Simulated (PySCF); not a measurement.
**Excited states of SMILES O=Cc1c2ccccc2c(F)c2ccccc12, C15H9FO**

Computed, not measured: TDA BHandHLYP/def2-SVP excited states, vertical, gas phase in PySCF 2.14.0. Geometry: GFN2-xTB.

Input:
```
{"job": {"kind": "states", "xc": "BHandHLYP", "basis": "def2-SVP", "tda": true, "soc": true, "nstates": 5, "ntriplets": 6, "nquad": 4}, "charge": 0, "multiplicity": 1}
O      1.283845     3.055534     1.202421
C      0.362263     2.547781     0.608858
C      0.169233     1.126158     0.309139
C      1.284281     0.269767     0.147221
C      2.622263     0.690703     0.349274
C      3.669360    -0.166273     0.175697
C      3.459348    -1.499813    -0.223868
C      2.194300    -1.947330    -0.449595
C      1.083738    -1.084260    -0.270705
C     -0.219498    -1.522874    -0.490272
F     -0.408630    -2.797376    -0.889750
C     -1.342051    -0.718387    -0.300800
C     -2.651932    -1.222291    -0.499494
C     -3.737879    -0.433954    -0.273864
C     -3.558327     0.887587     0.174806
C     -2.309380     1.400988     0.370232
C     -1.143553     0.634071     0.118251
H     -0.437711     3.194657     0.200097
H      2.806622     1.705396     0.660582
H      4.678374     0.178791     0.345661
H      4.305298    -2.157449    -0.355115
H      2.008042    -2.962250    -0.767305
H     -2.764113    -2.245897    -0.823486
H     -4.735907    -0.816647    -0.423083
H     -4.426055     1.498653     0.374145
H     -2.212976     2.407328     0.744226
```
Coordinates are in Å.

Command: `OMP_NUM_THREADS=1 python excited_run.py task.json out`

Problem. Show the output.

Solution. H and L stand for HOMO and LUMO.
```
coarse grid: 24048 points
cycle   1  E = -750.7981791986  dE =  4.267e+00  |g| = 9.347e-01  |ddm| = 6.831e+00
cycle   2  E = -750.6060792225  dE =  1.921e-01  |g| = 1.398e+00  |ddm| = 3.040e+00
cycle   3  E = -751.0007762169  dE = -3.947e-01  |g| = 1.250e-01  |ddm| = 2.036e+00
cycle   4  E = -751.0031641672  dE = -2.388e-03  |g| = 9.155e-02  |ddm| = 2.561e-01
cycle   5  E = -751.0049700251  dE = -1.806e-03  |g| = 1.826e-02  |ddm| = 1.221e-01
cycle   6  E = -751.0050571214  dE = -8.710e-05  |g| = 7.207e-03  |ddm| = 3.517e-02
cycle   7  E = -751.0050747568  dE = -1.764e-05  |g| = 3.031e-03  |ddm| = 1.522e-02
cycle   8  E = -751.0050781489  dE = -3.392e-06  |g| = 1.045e-03  |ddm| = 7.253e-03
final grid: 239280 points
cycle   9  E = -751.1045950026  dE = -3.628e-05  |g| = 3.732e-03  |ddm| = 6.145e-02
cycle  10  E = -751.1045955388  dE = -5.362e-07  |g| = 3.801e-03  |ddm| = 1.180e-02
cycle  11  E = -751.1045985389  dE = -3.000e-06  |g| = 6.180e-04  |ddm| = 5.299e-03
cycle  12  E = -751.1045986071  dE = -6.824e-08  |g| = 2.525e-04  |ddm| = 9.204e-04
cycle  13  E = -751.1045986199  dE = -1.281e-08  |g| = 1.055e-04  |ddm| = 4.673e-04
cycle  14  E = -751.1045986229  dE = -2.987e-09  |g| = 1.814e-05  |ddm| = 1.535e-04
cycle  15  E = -751.1045986232  dE = -2.351e-10  |g| = 1.467e-05  |ddm| = 5.928e-05
converged SCF energy = -751.1045986232

Singlet excitations
state   eV       nm        f     d(h-e)  d(exc)  Lambda  PR(NTO)  |dmu|/D   mu/D   main configurations
  1   3.5897   345.4   0.21160   0.281   4.071   0.847   1.135    0.915    2.425   H->L 0.93
  2   3.9267   315.7   0.00079   1.177   2.959   0.596   1.045    2.982    1.623   H-3->L 0.39, H-3->L+2 0.23, H-2->L 0.18
  3   4.1878   296.1   0.00502   0.081   3.766   0.630   2.087    0.195    2.240   H-1->L 0.51, H->L+1 0.43
  4   5.0268   246.6   0.01087   0.315   4.051   0.677   1.095    1.105    3.137   H-2->L 0.73, H-3->L 0.21
  5   5.1214   242.1   0.02165   1.345   4.052   0.624   1.091                     H->L+2 0.94

Triplet excitations (Tamm-Dancoff)
state   eV     d(h-e)  d(exc)  Lambda  PR(NTO)   main configurations
  1   1.9000   0.072   3.586   0.840   1.153   H->L 0.92
  2   3.3601   0.879   2.807   0.630   1.338   H-2->L 0.35, H-3->L+2 0.27, H-3->L 0.17
  3   3.4899   0.204   2.910   0.652   2.520   H-3->L 0.25, H->L+3 0.23, H-2->L 0.20
  4   3.6787   0.126   3.690   0.630   1.369   H-1->L 0.80
  5   3.8911   0.472   3.106   0.694   2.354   H->L+2 0.51, H-4->L 0.23, H-2->L+3 0.09
  6   4.0216   0.114   3.709   0.634   1.306   H->L+1 0.86, H-1->L 0.09
S1 - T1 = 1.6897 eV

Spin-orbit couplings |<S|Hso|T>| (cm-1)
             T1       T2       T3       T4       T5       T6
S0        0.555   45.798   21.010    8.105    1.980    2.920
S1        0.295    7.172    2.676    1.001    0.654    0.191
S2        8.944    0.428    0.407    0.884   14.019    0.672
S3        1.077    0.340    0.107    0.088    1.837    0.096
S4        0.467    1.321    0.600    0.111    1.601    0.211
S5        0.867    7.228    3.077    1.539    0.192    0.519
T1 sublevels (cm-1): 0.000 0.000 0.001   radiative rates (1/s): 0.0232 0.00103 0.495
```

It took 2.2 min wall time on 1 thread of an Arm Neoverse V1, shared host, peak memory 1.3 GiB.
